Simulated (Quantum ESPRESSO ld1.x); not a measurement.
U9+, configuration [Hg] 6p3. All-electron calculation, scalar-relativistic Kohn-Sham, LDA (Slater exchange, Perdew-Zunger correlation), spin-polarised, spherical densities, point nucleus; open shells are filled with parallel spins first. Program: ld1.x of Quantum ESPRESSO 7.5.

Radial electron density D(r) = 4 pi r^2 rho(r):

r (bohr),D(r) (e/bohr),spin D(r)
0.0006351,12.18,-0.0000671
0.0007393,14.95,-0.0000800
0.0008607,18.31,-0.0000942
0.000994,22.10,-0.000108
0.001157,26.84,-0.000121
0.001347,32.43,-0.000131
0.001568,38.95,-0.000132
0.001826,46.47,-0.000116
0.002125,55.01,-0.0000692
0.002474,64.51,0.0000289
0.002858,74.28,0.000200
0.003327,85.17,0.000513
0.003873,96.28,0.00104
0.004509,107.1,0.00190
0.005249,116.9,0.00326
0.00611,124.9,0.00538
0.007113,130.4,0.00860
0.008215,132.8,0.0131
0.009564,132.1,0.0198
0.01113,128.5,0.0291
0.01296,123.2,0.0416
0.01509,118.4,0.0573
0.01757,116.6,0.0757
0.02045,120.3,0.0950
0.02362,129.9,0.111
0.02749,145.6,0.120
0.03201,163.2,0.117
0.03726,176.7,0.0950
0.04338,180.7,0.0577
0.0505,173.1,0.0163
0.05879,158.2,-0.00691
0.0679,145.9,0.00998
0.07904,144.0,0.0768
0.09202,155.3,0.167
0.1071,170.0,0.221
0.1247,172.5,0.181
0.1452,154.9,0.0675
0.169,126.5,-0.00542
0.1952,108.0,0.0742
0.2272,108.7,0.289
0.2645,121.0,0.426
0.308,123.6,0.300
0.3585,105.6,0.0442
0.4174,76.32,0.0506
0.4859,52.89,0.476
0.5611,42.59,0.900
0.6533,38.73,0.822
0.7605,33.85,0.245
0.8853,25.80,-0.0381
1.031,17.62,0.652
1.2,11.76,2.00
1.397,7.987,2.95
1.613,5.236,2.83
1.878,2.815,1.89
2.186,1.155,0.881
2.545,0.3393,0.281
2.963,0.06755,0.0593
3.449,0.008629,0.00790
4.016,0.0006644,0.000628

D(r) has 4 maxima, at r = 0.00855, 0.0423, 0.118, 0.291 bohr, and minima at 0.0173, 0.0747, 0.208 bohr, inside which lie 1.84, 10.84, 30.02 electrons.

Run time: the calculation behind this took 1.1 s of wall time on one thread (processor not recorded).
